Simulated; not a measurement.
Values are calculated unless marked as measured or tabulated.
Species: the hassium ion Hs+. Configuration: [Rn] 5f12 6d5 7s2 7p2 (not the ground configuration).

Level of theory: scalar-relativistic Kohn-Sham, r2SCAN, spin-polarised, spherical densities, finite nucleus; open shells are filled with parallel spins first (spin-orbit coupling, left out, can overturn this in heavy ions); meta-GGA in the generalised Kohn-Sham scheme; Fermi nuclear charge, rms radius 5.97 fm (estimated from 0.836 A^(1/3) + 0.57 fm) (a radial shooting solver on a logarithmic mesh with Libxc functionals).

Energy parts (hartree):
total: -42526.3880
kinetic: 54626.1538
electron-nucleus: -111728.1812
Hartree: 15210.1069
exchange-correlation: -634.4675

Orbitals (lengths in bohr, moments of r in powers of bohr):
orbital  occ.  eigenvalue (hartree)       <r^4>      <r>   <1/r>
1s up       1             -6406.698   7.846e-08  0.01051   170.6
1s down     1             -6406.698   7.846e-08  0.01051   170.6
2s up       1             -1283.689   9.792e-06  0.04407   40.33
2s down     1             -1283.678   9.792e-06  0.04407   40.33
2p up       3             -989.2327  0.00001109  0.04359   29.85
2p down     3             -989.2221  0.00001109  0.04359   29.85
3s up       1             -342.0060   0.0003462   0.1146   14.51
3s down     1             -341.9790   0.0003462   0.1146   14.51
3p up       3             -262.8038   0.0004874   0.1231   11.66
3p down     3             -262.7734   0.0004874   0.1231   11.66
3d up       5             -210.7451   0.0003900   0.1133   10.55
3d down     5             -210.7165   0.0003899   0.1133   10.55
4s up       1             -96.74409    0.006511   0.2448   6.352
4s down     1             -96.72514    0.006514   0.2448   6.350
4p up       3             -71.01210     0.01014   0.2716   5.279
4p down     3             -71.00107     0.01014   0.2716   5.277
4d up       5             -51.09205     0.01239   0.2806   4.732
4d down     5             -51.07626     0.01238   0.2805   4.732
4f up       7             -32.07018     0.01163   0.2679   4.377
4f down     7             -32.04171     0.01162   0.2678   4.377
5s up       1             -25.00013     0.09855   0.4886   2.974
5s down     1             -24.91541     0.09837   0.4882   2.978
5p up       3             -16.58213      0.1730   0.5593   2.477
5p down     3             -16.48286      0.1728   0.5591   2.478
5d up       5              -9.42011      0.3019   0.6328   2.116
5d down     5              -9.31661      0.3011   0.6326   2.117
5f up       7              -2.77765      0.8438   0.7766   1.672
5f down     5              -2.66537      0.8198   0.7734   1.678
6s up       1              -4.94503       1.822    1.011   1.344
6s down     1              -4.82324       1.764    1.004   1.355
6p up       3              -2.70120       4.379    1.247   1.050
6p down     3              -2.53589       4.230    1.235   1.064
6d up       5              -0.90752       18.33    1.721  0.7460
6d down     0              -0.72010       20.30    1.744  0.7411
7s up       1              -0.82607       57.64    2.369  0.5425
7s down     1              -0.67512       65.95    2.448  0.5182
7p up       2              -0.39649       202.3    3.225  0.3893
7p down     0              -0.28122       200.6    3.227  0.3850

The highest occupied level is 7p up at -10.789 eV. The configuration is held as typed, so some empty levels lie below it. Spin moment in Bohr magnetons: 9.

The calculation behind this took 0.42 s of wall time on one thread (processor not recorded).
